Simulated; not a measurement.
Results of a calculation; reference values are marked as such.
Species: the uranium ion U+. Configuration: [Hg] 5f3 6p5 7s2 7p1 (not the ground configuration). Level of theory: Dirac Kohn-Sham, PBE, spin-unpolarised, spherical densities, finite nucleus; open shells fill j = l - 1/2 first; Fermi nuclear charge, rms radius 5.8571 fm (a radial shooting solver on a logarithmic mesh with Libxc functionals).

Radial electron density D(r) = 4 pi r^2 rho(r):

r (bohr),D(r) (e/bohr)
0.00089,19.64
0.001044,24.26
0.001226,29.80
0.00145,36.74
0.001701,44.51
0.001997,53.48
0.002343,63.63
0.002772,75.46
0.003253,87.59
0.003817,100.1
0.004479,112.5
0.005299,124.3
0.006218,133.6
0.007297,140.0
0.008563,142.7
0.01013,141.4
0.01189,136.9
0.01395,130.9
0.01637,126.1
0.01937,125.6
0.02273,131.9
0.02667,144.6
0.0313,160.6
0.03702,174.3
0.04344,177.9
0.05098,170.0
0.05983,155.3
0.07077,144.3
0.08305,147.2
0.09746,161.5
0.1144,172.6
0.1353,164.1
0.1588,137.4
0.1863,112.1
0.2187,107.0
0.2587,119.2
0.3035,123.7
0.3562,106.3
0.418,76.09
0.4945,51.24
0.5803,41.57
0.6809,38.12
0.7991,32.69
0.9453,24.34
1.109,17.37
1.302,12.73
1.528,9.389
1.807,6.278
2.121,3.866
2.489,2.377
2.92,1.683
3.455,1.310
4.054,0.9523
4.758,0.5648
5.583,0.2625
6.604,0.08940
7.75,0.02401
9.095,0.004651
10.67,0.0006229

D(r) has 4 maxima, at r = 0.00884, 0.0421, 0.117, 0.292 bohr, and minima at 0.0180, 0.0743, 0.208 bohr, inside which lie 2.07, 10.90, 30.14 electrons.

Run time: the calculation behind this needed 0.19 s of wall time on one thread (processor not recorded).
